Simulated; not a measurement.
All-electron atom: Bh IV in [Rn] 5f14 6d3 7s1 (not the ground configuration).

Calculated with a radial shooting solver on a logarithmic mesh with Libxc functionals: scalar-relativistic Kohn-Sham, PBE, spin-polarised, spherical densities, finite nucleus; open shells are filled with parallel spins first (spin-orbit coupling, left out, can overturn this in heavy ions); Fermi nuclear charge, rms radius 5.97 fm (estimated from 0.836 A^(1/3) + 0.57 fm).

Energy parts (hartree):
| part | energy |
|---|---|
| total | -41477.9133 |
| kinetic | 52900.8505 |
| electron-nucleus | -108638.0635 |
| Hartree | 14883.5976 |
| exchange-correlation | -624.2979 |

Orbitals (lengths in bohr, moments of r in powers of bohr; <r^-3> diverges for s and p1/2; r(max) is where P^2 peaks):
orbital,occ.,eigenvalue (hartree),r(max),<r^-3>,<1/r>
1s up,1,-6243.532,0.005940,-,166.8
1s down,1,-6243.531,0.005940,-,166.8
2s up,1,-1243.889,0.03748,-,39.42
2s down,1,-1243.885,0.03748,-,39.42
2p up,3,-964.3726,0.03389,93240,29.47
2p down,3,-964.3694,0.03389,93240,29.47
3s up,1,-329.6763,0.1077,-,14.21
3s down,1,-329.6750,0.1077,-,14.21
3p up,3,-254.5346,0.1147,24050,11.50
3p down,3,-254.5333,0.1147,24050,11.50
3d up,5,-204.3052,0.09467,2257,10.43
3d down,5,-204.3028,0.09467,2257,10.43
4s up,1,-92.29476,0.2386,-,6.228
4s down,1,-92.29176,0.2386,-,6.228
4p up,3,-67.92472,0.2632,6832,5.191
4p down,3,-67.92191,0.2632,6832,5.191
4d up,5,-48.78525,0.2657,600.5,4.662
4d down,5,-48.78192,0.2657,600.5,4.662
4f up,7,-30.33579,0.2251,140.4,4.313
4f down,7,-30.33266,0.2251,140.4,4.313
5s up,1,-23.47908,0.4790,-,2.926
5s down,1,-23.47212,0.4790,-,2.926
5p up,3,-15.49318,0.5430,1872,2.433
5p down,3,-15.48711,0.5431,1872,2.433
5d up,5,-8.69832,0.6002,142.0,2.063
5d down,5,-8.69198,0.6002,142.1,2.063
5f up,7,-2.47511,0.6860,21.51,1.575
5f down,7,-2.45818,0.6854,21.72,1.583
6s up,1,-4.73216,0.9755,-,1.281
6s down,1,-4.69826,0.9733,-,1.289
6p up,3,-2.75393,1.188,325.4,0.9855
6p down,3,-2.68644,1.180,336.0,0.9977
6d up,3,-1.22807,1.593,14.10,0.6755
6d down,0,-1.12489,1.569,14.65,0.6826
7s up,1,-1.21989,2.224,-,0.5240
7s down,0,-1.11446,2.236,-,0.5186

The highest occupied level is 7s up at -33.195 eV. Spin moment in Bohr magnetons: 4. The spin density at the nucleus is 1219 e/bohr^3 (1s 4, 2s -5, 3s 3, 4s 3, 5s 2, 6s -114, 7s 1326).

Cost: the calculation behind this needed 0.4 s (wall time) on one thread (processor not recorded).
